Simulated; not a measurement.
Cm73+, 23 electrons, occupied as [Ar] 3d5.

All-electron calculation, non-relativistic Kohn-Sham, TPSS, spin-polarised, spherical densities, point nucleus; open shells are filled with parallel spins first (spin-orbit coupling, left out, can overturn this in heavy ions); meta-GGA in the generalised Kohn-Sham scheme; relativity is left out, which matters for an element this heavy. Program: a radial shooting solver on a logarithmic mesh with Libxc functionals.

Energy parts (hartree):
part                       energy
total                 -22621.1040
kinetic                22619.8921
electron-nucleus      -47591.4334
Hartree                 2605.9446
exchange-correlation    -255.5073

Orbitals (lengths in bohr, moments of r in powers of bohr):
orbital  occ.  eigenvalue (hartree)       <r^4>
1s up       1             -4240.544   2.756e-07
1s down     1             -4240.543   2.756e-07
2s up       1             -906.0477  0.00004158
2s down     1             -904.6836  0.00004145
2p up       3             -885.4518  0.00002566
2p down     3             -884.4592  0.00002554
3s up       1             -359.5231    0.001096
3s down     1             -358.3265    0.001104
3p up       3             -350.6586   0.0009245
3p down     3             -349.2762   0.0009330
3d up       5             -335.7080   0.0005511
3d down     0             -333.8115   0.0005585
4s up       0             -191.0149     0.01202
4s down     0             -190.5877     0.01211
4p up       0             -186.9915     0.01125
4p down     0             -186.5138     0.01134

The highest occupied level is 3d up at -9135.1 eV. Summed over all electrons, <r^2> = 0.3282 bohr^2, which gives a Langevin (diamagnetic) susceptibility term of -0.26 x 10^-6 cm^3/mol. The density falls to 0.001 e/bohr^3 at r = 0.48 bohr. For comparison, the ionisation energy in NIST's Atomic Spectra Database is 9180 eV (theoretical). In exact Kohn-Sham theory the highest level is minus the ionisation energy, but local and semilocal functionals leave it too shallow, through self-interaction and a potential that decays too fast; potentials with the right tail come closer. The electron density at the nucleus is 6.37e+05 e/bohr^3. The spin density at the nucleus is -27.86 e/bohr^3 (1s -1.33, 2s -88.18, 3s 61.65). Virial ratio -V/T = 2.00005.

The calculation behind this needed 0.09 s of wall time on one thread (processor not recorded).
